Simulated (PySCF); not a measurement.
The PySCF input:
```python
from pyscf import gto, scf

mol = gto.Mole()
mol.atom = '''
    O    -0.691787   -1.236790   -0.046012
    S    -0.000000    0.000000   -0.000000
    O    -0.725140    1.218401   -0.002092
    O     1.416927    0.018388    0.048104
'''
mol.basis = '6-31g**'
mol.charge = 0
mol.spin = 0
mol.verbose = 4
mol.build()

mf = scf.RHF(mol)
mf.kernel()
mf.analyze()
```

Task: What HOMO energy does HF/6-31G** (PySCF) give?

Result: -14.50 eV

Task: Estimate the number of basis functions that HF/6-31G** returns for this input.

Result: 60

Task: What is the computed HOMO-LUMO gap (HF/6-31G**)?

Result: 16.15 eV

Task: Give the dipole moment at the level HF/6-31G**.

Result: 0.00 D
